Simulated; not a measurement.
`C[Si](O)(Cl)Cl` + HCl → `C[Si](Cl)(Cl)Cl` + H₂O  (ligand exchange at the Si–O bond)

Computed with an electronic-structure code on PBE0-D4/def2-TZVP structures; ΔE is electronic, products minus reactants. CCSD(T)/CBS is the MP2 limit (def2-TZVPP, def2-QZVPP) plus CCSD(T) − MP2 in def2-TZVPP, frozen cores. This one scheme is used for every species. Functionals use def2-TZVPP. HSE06 is defined as in plane-wave codes. One conformer a species, not always the lowest.

| level | ΔE (kJ/mol) |
| --- | --- |
| r2SCAN-D4 | 14.5 |
| B2PLYP | 17.5 |
| HSE06 | 10.5 |
| CCSD(T)/def2-SVP | 16.2 |
| SCS-MP2/def2-TZVPP | 15.7 |
| CCSD(T)/def2-TZVPP | 17.3 |
| HF/def2-QZVPP | 25.7 |
| MP2/def2-QZVPP | 8.2 |

**Question.** What does CCSD(T)/CBS give? (Estimate.)

**Answer.** The program gave: +11.3 kJ/mol. The listed levels differ from it by 3.2, 6.2, -0.8, 4.9, 4.4, 6.0, 14.4, -3.1 kJ/mol.

Largest T1 diagnostic among the species: 0.010.

In def2-TZVPP, CCSD(T) changes the Hartree–Fock value by −8.1 kJ/mol (the triples alone add −2.0 kJ/mol) and MP2 changes it by −13.9 kJ/mol. At CCSD(T), def2-SVP lies +4.9 kJ/mol from the extrapolated value and def2-TZVPP +6.1 kJ/mol. Leaving LDA and LC-ωPBE aside and taking each functional with its dispersion term where it has one, the values, not all of them listed here, spread over 15.1 kJ/mol, from revPBE-D4 to CAM-B3LYP-D4. LDA lies +5.9 kJ/mol from PBE without D4.

CCSD(T)/CBS has its own doubt, a few kJ/mol and more with outer-core shells, so smaller differences from it don't rank the levels.

Wall-clock times of runs on species here (2 to 9 atoms): revPBE-D4/def2-TZVPP single point (4 runs), 0.2 to 2.1 s each on 2 to 4 threads; PBE0-D4/def2-TZVPP single point (4 runs), 0.2 to 3.4 s each on 2 to 4 threads; LC-wPBE/def2-TZVPP single point, 2.7 s on 4 threads; PBE0-D4/def2-TZVP vibrational analysis (4 runs), 0.8 s to 2.1 min each on 2 to 4 threads. The processor was Arm Neoverse V1 (where recorded). Some hosts were shared with other jobs. The program was a development build.
